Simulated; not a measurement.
Valence configurations of neutral meitnerium (all share [Rn]). Calculated with a radial shooting solver on a logarithmic mesh with Libxc functionals: Dirac Kohn-Sham, PBEsol, spin-unpolarised, spherical densities, finite nucleus; open shells fill j = l - 1/2 first; Fermi nuclear charge, rms radius 6.02 fm (estimated from 0.836 A^(1/3) + 0.57 fm). Energies are relative to 5f14 6d7 7s2; eigenvalues in eV.

| valence | E (eV) | e(5f5/2) | e(5f7/2) | e(6d3/2) | e(6d5/2) | e(7p1/2) |
|---|---|---|---|---|---|---|
| 5f14 6d7 7s2 | 0.000 | -51.444 | -46.529 | -7.089 | -4.907 | - |
| 5f14 6d8 7s1 | 3.267 | -50.178 | -45.265 | -6.305 | -4.211 | - |
| 5f13 6d9 7s1 | 46.857 | -56.116 | -51.066 | -7.268 | -4.932 | - |
| 5f12 6d10 7s1 | 95.552 | -62.109 | -56.922 | -8.233 | -5.658 | - |
| 5f14 6d7 7s1.5 7p0.5 | 2.819 | -52.082 | -47.167 | -7.648 | -5.440 | -2.780 |
| 5f14 6d7 7s1 7p1 | 5.683 | -52.691 | -47.776 | -8.177 | -5.943 | -3.095 |
| 5f14 6d7.5 7s1 7p0.5 | 4.368 | -51.424 | -46.510 | -7.242 | -5.079 | -2.665 |
| 5f13 6d7.5 7s2 7p0.5 | 45.937 | -58.938 | -53.886 | -9.235 | -6.732 | -2.957 |
| 5f14 6d6 7s2 7p1 | 2.922 | -54.122 | -49.204 | -9.059 | -6.732 | -3.346 |
| 5f13.5 6d7.5 7s2 | 21.448 | -54.481 | -49.498 | -7.632 | -5.326 | - |

A standard periodic table (an extrapolation for this element) lists [Rn] 5f14 6d7 7s2 as the ground configuration; this level of theory agrees among the configurations tried. The energies are those of spherical spin-averaged densities, not of single terms.

Time and hardware: 10 timed runs behind this took 0.19 to 0.21 s of wall time each (median 0.21 s), on one thread (processor not recorded).
